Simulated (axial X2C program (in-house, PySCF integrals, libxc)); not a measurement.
## Spin–orbit effects down a group: molecules with Cl, PBE0

All values come from calculations with an in-house relativistic program for diatomic molecules, spin-free (one-electron X2C) or two-component (2c: spin–orbit coupling with atomic mean-field Coulomb and Gaunt terms, which also bring small scalar terms), in Dyall basis sets with cores contracted in-house; open shells are unrestricted.

Basis sets: C dyall-v3z, Cl dyall-av3z, Fl dyall-cv3z, Ge dyall-cv3z, Pb dyall-cv3z, Si dyall-v3z, Sn dyall-cv3z.

```tsv
molecule	spin-free state	Re (Å)	ωe (cm⁻¹)	De (eV)	2c state	Re 2c (Å)	ωe 2c (cm⁻¹)	De 2c (eV)
CCl	M_S = 1/2, Λ = 1	1.650	889.0	4.26	Ω = 1/2	1.650	889.3	4.26
SiCl	M_S = 1/2, Λ = 1	2.078	528.1	4.33	Ω = 1/2	2.079	528.1	4.34
GeCl	M_S = 1/2, Λ = 1	2.177	400.3	4.05	Ω = 1/2	2.178	399.5	n/a
SnCl	M_S = 1/2, Λ = 1	2.373	346.7	3.91	Ω = 1/2	2.377	344.2	n/a
PbCl	M_S = 1/2, Λ = 1	2.464	312.6	3.76	Ω = 1/2	2.485	297.6	3.12
FlCl	M_S = 1/2, Λ = 1	2.583	289.3	3.69	Ω = 1/2	2.680	227.7	1.31
```

Each entry is the lowest single determinant of a limited PBE0 search at one distance. De goes to single-determinant-based atoms at the same level (for ions the charge split of lowest energy) and is withheld (n/a) where an atom does not fit its ground term or J level. Main or longest-lived isotopes. Some light 2c atoms are not at their ground J level, so De misses part of their lowering (0.04 eV or less). The functionals have no current term, which raises determinants with orbital currents.

Timing: 12 timed runs behind this (inputs of 2 atoms) took 1.6 to 17 s of wall time each (median 5.8 s), on one thread of Arm Neoverse V1 or Intel Xeon at 2.3 GHz (where recorded). Some hosts were shared, so the times are rough.
